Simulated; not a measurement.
# Abstraction of Br: C2H5BrMg + GeH2Br → C2H5Mg + GeH2Br2

Species: C2H5BrMg `C[CH2][Mg][Br]`, singlet; GeH2Br `[GeH2][Br]`, doublet; C2H5Mg `C[CH2][Mg]`, doublet; GeH2Br2 `[Br][GeH2][Br]`, singlet. A radical takes Br: the energy is the difference in strength between the Mg–Br bond broken and the Ge–Br bond made.

Shapes, held fixed at every level: PBE0-D4/def2-TZVP. Programs: an electronic-structure code. The zero-point and thermal change to 298 K, harmonic and unscaled (PBE0-D4/def2-TZVP), is +1.4 kJ/mol.

Question: Estimate ΔH(298 K) of this reaction.

Answer: The highest level, CCSD(T)/def2-TZVPP, gives ΔH(298 K) = +66.8 kJ/mol; the levels span +61.7 to +80.8. The column of differences is taken from that level and isn't an error. No measured value is set beside it here. Open shells run unrestricted unless RO is named. Relativity is left out for Br, Ge unless named. Correlated rows may include outer-core shells of Br, Ge, Mg, which these sets cover unevenly. Core time is wall time times threads, on shared x86 and Arm servers, and rough.

| level | kind | ΔH(298 K) (kJ/mol) | less CCSD(T)/def2-TZVPP | core time (sum over the molecules) |
| --- | --- | --- | --- | --- |
| HF/def2-TZVPP | Hartree–Fock | +80.8 | +14.0 | – |
| r2SCAN-D4/def2-TZVPP | meta-GGA | +73.3 | +6.5 | 42 s |
| PBE0-D4/def2-TZVPP | global hybrid | +61.7 | -5.1 | 25 s |
| r2SCAN0-D4/def2-TZVPP | global hybrid | +74.0 | +7.2 | 42 s |
| wB97X-V/def2-TZVPP | range-separated hybrid | +74.0 | +7.2 | 69 s |
| B2PLYP/def2-TZVPP | double hybrid | +74.7 | +7.9 | 43 s |
| CCSD/def2-TZVPP | coupled cluster or CI | +70.5 | +3.7 | – |
| CCSD(T)/def2-TZVPP | coupled cluster or CI | +66.8 | 0.0 | 8.5 min |

Time and hardware: 28 timed runs behind this (inputs of 4 to 9 atoms) needed 1.8 s to 1.7 min of wall time each (median 4.4 s), on 2 to 4 threads of Intel Xeon Platinum 8175M (where recorded). Of these: PBE0-D4/def2-TZVPP single point (4 runs), 1.8 to 2.6 s each; PBE0-D4/def2-TZVP vibrational analysis (4 runs), 29 s to 1.7 min each. This isn't a like-for-like benchmark. Some hosts were shared, so the times are rough. The program was a development build.
